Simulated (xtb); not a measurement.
Relaxation of [CH2N]+ (intended: SMILES C#[NH+]; every atom displaced at random, sigma 0.10 A). Method: GFN2-xTB in xtb.

```bash
xtb start.xyz --gfn 2 --chrg 1 --uhf 0 --ohess vtight --cycles 600 --iterations 500
```

```xyz
4

C     -0.048144     0.232611    -0.405070
N     -0.129822    -0.166940     0.501630
H      0.176714     1.125928    -1.184271
H      0.001189    -1.191516     1.087806
```

Output:

```
   -------------------------------------------------
          |                Calculation Setup                |
           -------------------------------------------------

          program call               : xtb start.xyz --gfn 2 --chrg 1 --uhf 0 --ohess vtight --cycles 600 --iterations 500
          coordinate file            : start.xyz


           -------------------------------------------------
          |                 G F N 2 - x T B                 |
           -------------------------------------------------

        Reference                      10.1021/acs.jctc.8b01176
      * Hamiltonian:
        H0-scaling (s, p, d)           1.850000    2.230000    2.230000
        zeta-weighting                 0.500000
      * Dispersion:
        s8                             2.700000
        a1                             0.520000
        a2                             5.000000
        s9                             5.000000
      * Repulsion:
        kExp                           1.500000    1.000000
        rExp                           1.000000
      * Coulomb:
        alpha                          2.000000
        third order                    shell-resolved
        anisotropic                    true
        a3                             3.000000
        a5                             4.000000
        cn-shift                       1.200000
        cn-exp                         4.000000
        max-rad                        5.000000


          ...................................................
          :                      SETUP                      :
          :.................................................:
          :  # basis functions                  10          :
          :  # atomic orbitals                  10          :
          :  # shells                            6          :
          :  # electrons                        10          :
          :  max. iterations                   500          :
          :  Hamiltonian                  GFN2-xTB          :
          :  restarted?                      false          :
          :  GBSA solvation                  false          :
          :  PC potential                    false          :
          :  electronic temp.          300.0000000     K    :
          :  accuracy                    1.0000000          :
          :  -> integral cutoff          0.2500000E+02      :
          :  -> integral neglect         0.1000000E-07      :
          :  -> SCF convergence          0.1000000E-05 Eh   :
          :  -> wf. convergence          0.1000000E-03 e    :
          :  Broyden damping             0.4000000          :
          :  net charge                          1          :
          :  unpaired electrons                  0          :
          ...................................................

 iter      E             dE          RMSdq      gap      omega  full diag
   1     -5.6152147 -0.561521E+01  0.882E+00    8.02       0.0  T
   2     -5.6884467 -0.732320E-01  0.569E+00    7.65       1.0  T
   3     -5.7112897 -0.228429E-01  0.311E+00    7.51       1.0  T
   4     -5.7120089 -0.719233E-03  0.291E-01    7.21       1.0  T
   5     -5.7120656 -0.567201E-04  0.169E-01    7.27       1.0  T
   6     -5.7120973 -0.316430E-04  0.627E-02    7.27       1.0  T
   7     -5.7121072 -0.992391E-05  0.192E-02    7.27       2.6  T
   8     -5.7121080 -0.784537E-06  0.687E-03    7.27       7.3  T
   9     -5.7121081 -0.147082E-06  0.104E-03    7.27      48.3  T
  10     -5.7121081 -0.291810E-08  0.662E-05    7.27     755.4  T
  11     -5.7121081 -0.434319E-11  0.284E-05    7.27    1762.2  T

   *** convergence criteria satisfied after 11 iterations ***

         #    Occupation            Energy/Eh            Energy/eV
      -------------------------------------------------------------
         1        2.0000           -1.0088629             -27.4526
         2        2.0000           -0.8876849             -24.1551
         3        2.0000           -0.8651887             -23.5430
         4        2.0000           -0.8611751             -23.4338
         5        2.0000           -0.7898437             -21.4927 (HOMO)
         6                         -0.5226140             -14.2210 (LUMO)
         7                         -0.4776827             -12.9984
         8                         -0.3786643             -10.3040
         9                         -0.1733996              -4.7184
        10                          1.9220741              52.3023
      -------------------------------------------------------------
                  HL-Gap            0.2672298 Eh            7.2717 eV
             Fermi-level           -0.6562288 Eh          -17.8569 eV


         :::::::::::::::::::::::::::::::::::::::::::::::::::::
         ::                     SUMMARY                     ::
         :::::::::::::::::::::::::::::::::::::::::::::::::::::
         :: total energy              -5.418537546517 Eh    ::
[...]
           -------------------------------------------------
          |                Property Printout                |
           -------------------------------------------------

    * Orbital Energies and Occupations

         #    Occupation            Energy/Eh            Energy/eV
      -------------------------------------------------------------
         1        2.0000           -0.9912606             -26.9736
         2        2.0000           -0.8912180             -24.2513
         3        2.0000           -0.8448009             -22.9882
         4        2.0000           -0.8447909             -22.9879
         5        2.0000           -0.8288294             -22.5536 (HOMO)
         6                         -0.5559624             -15.1285 (LUMO)
         7                         -0.5559361             -15.1278
         8                         -0.3042920              -8.2802
         9                         -0.0621939              -1.6924
        10                          1.0136112              27.5818
      -------------------------------------------------------------
                  HL-Gap            0.2728670 Eh            7.4251 eV
             Fermi-level           -0.6923959 Eh          -18.8411 eV

     #   Z          covCN         q      C6AA      α(0)
     1   6 C        1.837     0.175    26.949     8.387
     2   7 N        1.770     0.152    19.251     6.497
     3   1 H        0.926     0.297     0.719     1.326
     4   1 H        0.860     0.376     0.526     1.136

 Mol. C6AA /au·bohr⁶  :        124.057647
 Mol. C8AA /au·bohr⁸  :       2908.533865
 Mol. α(0) /au        :         17.345277


Wiberg/Mayer (AO) data.
largest (>0.10) Wiberg bond orders for each atom

 ---------------------------------------------------------------------------
     #   Z sym  total        # sym  WBO       # sym  WBO       # sym  WBO
 ---------------------------------------------------------------------------
     1   6 C    3.800 --     2 N    2.908     3 H    0.884
     2   7 N    3.749 --     1 C    2.908     4 H    0.832
     3   1 H    0.912 --     1 C    0.884
     4   1 H    0.859 --     2 N    0.832
 ---------------------------------------------------------------------------

Topologies differ in total number of bonds
Writing topology from bond orders to xtbtopo.mol

molecular dipole:
                 x           y           z       tot (Debye)
 q only:       -0.015      -0.143       0.148
   full:       -0.015      -0.105       0.106       0.380
Molecule has the following symmetry elements: (Cinf) (sigma)
It seems to be the Cinfv point group
molecular quadrupole (traceless):
                xx          xy          yy          xz          yz          zz
 q only:       -3.255       0.447       1.351      -0.473      -4.917       1.904
  q+dip:       -4.833       0.663       2.005      -0.701      -7.302       2.828
   full:       -3.681       0.512       1.532      -0.541      -5.563       2.149

           -------------------------------------------------
          |                Geometry Summary                 |
           -------------------------------------------------

      molecular mass/u    :       28.0333206
   center of mass at/Å    :       -0.0010581      -0.0342697       0.0405496
  moments of inertia/u·Å² :        0.3589292E-03   0.1354556E+02   0.1354584E+02
rotational constants/cm⁻¹ :        0.4696645E+05   0.1244514E+01   0.1244488E+01

 * 1 selected distances

     #   Z          #   Z                                           value/Å
     1   6 C        2   7 N                                       1.1330151 (max)

 * 1 distinct bonds (by element types)

   Z      Z             #   av. dist./Å        max./Å        min./Å
   6 C    7 N           1     1.1330151     1.1330151     1.1330151

           -------------------------------------------------
          |               Frequency Printout                |
           -------------------------------------------------
 projected vibrational frequencies (cm⁻¹)
eigval :       -0.00    -0.00    -0.00     0.00     0.00     0.00
eigval :      595.51   768.95   839.76  2254.27  3119.71  3370.96
 reduced masses (amu)
   1: 10.26   2:  7.67   3: 10.44   4: 10.38   5: 10.57   6:  8.26   7:  5.35   8:  3.03
   9:  2.31  10:  9.93  11:  2.63  12:  3.26
 IR intensities (km·mol⁻¹)
   1: 69.89   2: 14.79   3: 12.61   4: 32.93   5: 12.50   6:104.91   7: 65.92   8:132.15
   9:171.44  10: 20.52  11:472.16  12:259.71
 Raman intensities (Ä⁴*amu⁻¹)
   1:  0.00   2:  0.00   3:  0.00   4:  0.00   5:  0.00   6:  0.00   7:  0.00   8:  0.00
   9:  0.00  10:  0.00  11:  0.00  12:  0.00
 output can be read by thermo (or use thermo option).
 writing <g98.out> molden fake output.
 recommended (thermochemical) frequency scaling factor: 1.0
           -------------------------------------------------
          |             Thermodynamic Functions             |
           -------------------------------------------------

cin symmetry found (for desy threshold:  0.10E+00) used in thermo

          ...................................................
          :                      SETUP                      :
          :.................................................:
          :  # frequencies                           6      :
          :  # imaginary freq.                       0      :
          :  linear?                             false      :
          :  only rotor calc.                    false      :
          :  symmetry                              cin      :
          :  rotational number                       1      :
          :  scaling factor                  1.0000000      :
          :  rotor cutoff                   50.0000000 cm⁻¹ :
          :  imag. cutoff                  -20.0000000 cm⁻¹ :
          :.................................................:

    mode    ω/cm⁻¹     T·S(HO)/kcal·mol⁻¹    T·S(FR)/kcal·mol⁻¹   T·S(vib)
   ------------------------------------------------------------------------
   ------------------------------------------------------------------------

   temp. (K)  partition function   enthalpy   heat capacity  entropy
                                   cal/mol     cal/K/mol   cal/K/mol   J/K/mol
 298.15  VIB   1.11                  199.660      2.337      0.869
         ROT   19.6                  888.752      2.981      8.894
         INT   21.7                 1088.412      5.318      9.764
         TR   0.144E+27             1481.254      4.968     35.911
         TOT                        2569.6663    10.2858    45.6746   191.1026

       T/K    H(0)-H(T)+PV         H(T)/Eh          T*S/Eh         G(T)/Eh
   ------------------------------------------------------------------------
    298.15    0.409502E-02    0.290390E-01    0.217015E-01    0.733756E-02
   ------------------------------------------------------------------------

         :::::::::::::::::::::::::::::::::::::::::::::::::::::
         ::                  THERMODYNAMIC                  ::
         :::::::::::::::::::::::::::::::::::::::::::::::::::::
         :: total free energy          -5.516999709127 Eh   ::
         ::.................................................::
         :: total energy               -5.524337269201 Eh   ::
         :: zero point energy           0.024944024347 Eh   ::
         :: G(RRHO) w/o ZPVE           -0.017606464273 Eh   ::
         :: G(RRHO) contrib.            0.007337560074 Eh   ::
         :::::::::::::::::::::::::::::::::::::::::::::::::::::

optimized geometry written to: xtbopt.xyz


           -------------------------------------------------
          | TOTAL ENERGY               -5.524337269201 Eh   |
          | TOTAL ENTHALPY             -5.495298220958 Eh   |
          | TOTAL FREE ENERGY          -5.516999709127 Eh   |
          | GRADIENT NORM               0.001059336673 Eh/α |
          | HOMO-LUMO GAP               7.425087857733 eV   |
           -------------------------------------------------
```

xtb reports convergence, but the final gradient norm is 0.0011 Eh/bohr, too large for a stationary point. The ion ends very nearly linear, but the frequency step treated it as non-linear (`linear? false`) and lists six vibrations where a linear four-atom molecule has seven. One bending component is missing and the printed bends do not form the two degenerate pairs they should, so the bending wavenumbers, zero-point energy and thermal terms are not reliable.
